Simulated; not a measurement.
`C[CH](O)[GaH2]` + `F[Si](F)(F)S` → `CS[Si](F)(F)F` + `O[CH2][GaH2]`  (substitution at a C–C bond)

Isolated molecules relaxed with PBE0-D4/def2-TZVP; ΔE leaves out vibrations. CCSD(T)/CBS is the MP2 limit (def2-TZVPP, def2-QZVPP) plus CCSD(T) − MP2 in def2-TZVPP, frozen cores. DFT in def2-TZVPP. For Ga outer-core shells are correlated without core-valence functions, which leaves a few kJ/mol of doubt a bond. Scalar relativity is left out up to krypton. Each species was taken in one conformer, which may not be the lowest. Close contacts that the SMILES don't draw, and that count in the energies: Ga···O 2.32 Å in `C[CH](O)[GaH2]`.

`C[CH](O)[GaH2]`:

Z-matrix (Å, degrees):
```
C
C 1 1.501
H 1 1.093 2 109.9
H 1 1.097 2 111.7 3 119.5
H 1 1.095 2 111.8 3 -118.8
O 2 1.475 1 112.0 3 -177.7
Ga 2 1.972 1 123.6 3 85.4
H 2 1.090 1 111.4 3 -60.4
H 6 0.963 2 107.9 1 -24.7
H 7 1.573 2 114.5 1 30.6
H 7 1.565 2 121.2 1 -161.6
```

`F[Si](F)(F)S`:

Cartesian coordinates in Å:
```
F -1.141 -1.487 0.476
Si -0.430 -0.191 -0.056
F -1.278 1.061 0.378
F -0.459 -0.213 -1.629
S 1.509 -0.167 0.721
H 1.799 0.997 0.111
```

`CS[Si](F)(F)F`:

Cartesian coordinates in Å:
```
C 1.054 -0.229 -1.072
S 0.473 -1.200 0.359
Si -0.971 0.127 1.051
F -0.372 1.536 1.434
F -1.657 -0.484 2.327
F -2.088 0.427 -0.021
H 1.833 -0.829 -1.540
H 1.479 0.720 -0.751
H 0.249 -0.068 -1.786
```

`O[CH2][GaH2]`:

Cartesian coordinates in Å:
```
O 0.850 0.483 1.087
C -0.091 0.700 0.031
Ga -0.332 -1.172 -0.613
H 1.069 1.323 1.498
H 0.319 1.364 -0.740
H -1.020 1.143 0.407
H 0.629 -1.750 -1.714
H -1.424 -2.091 0.044
```

Question: Is it downhill or uphill in electronic energy at CCSD(T)/CBS, and by how much? (An estimate is asked.)

Answer: The calculation gave: Uphill: ΔE = +26.8 kJ/mol.

Question: What do these levels give: ωB97X-V, ωB97M-V, HF/def2-SVP, MP2/def2-SVP, CCSD/def2-SVP, CCSD/def2-TZVPP? (An estimate is asked.)

Answer: Computed: ωB97X-V 21.4, ωB97M-V 23.7, HF/def2-SVP 13.4, MP2/def2-SVP 36.2, CCSD/def2-SVP 34.0, CCSD/def2-TZVPP 25.5 kJ/mol.

Largest T1 diagnostic among the species: 0.013.

From PBE to PBE0 (25 % exact exchange), in def2-TZVPP and without D4, ΔE moves by −4.7 kJ/mol. In def2-TZVPP, CCSD(T) changes the Hartree–Fock value by +21.7 kJ/mol (the triples alone add +3.0 kJ/mol) and MP2 changes it by +20.8 kJ/mol. At CCSD(T), def2-SVP lies +10.3 kJ/mol from the extrapolated value and def2-TZVPP +1.7 kJ/mol.

Wall-clock times of runs on species here (6 to 11 atoms): PBE0-D4/def2-TZVPP single point (4 runs), 1.9 to 5 s each on 2 to 4 threads; B97M-V/def2-TZVPP single point (4 runs), 5 to 12 s each on 2 to 4 threads; MP2/def2-QZVPP single point (4 runs), 8.5 to 27 s each on 2 to 4 threads, plus one NVIDIA H100 GPU for one of the runs; PBE0-D4/def2-TZVP vibrational analysis (4 runs), 64 s to 2.6 min each on 2 to 4 threads, plus one NVIDIA H100 GPU for one of the runs. They ran on various AMD EPYC, Arm Neoverse and Intel Xeon processors (where recorded). Some hosts and some GPUs were shared, and the program was a development build.
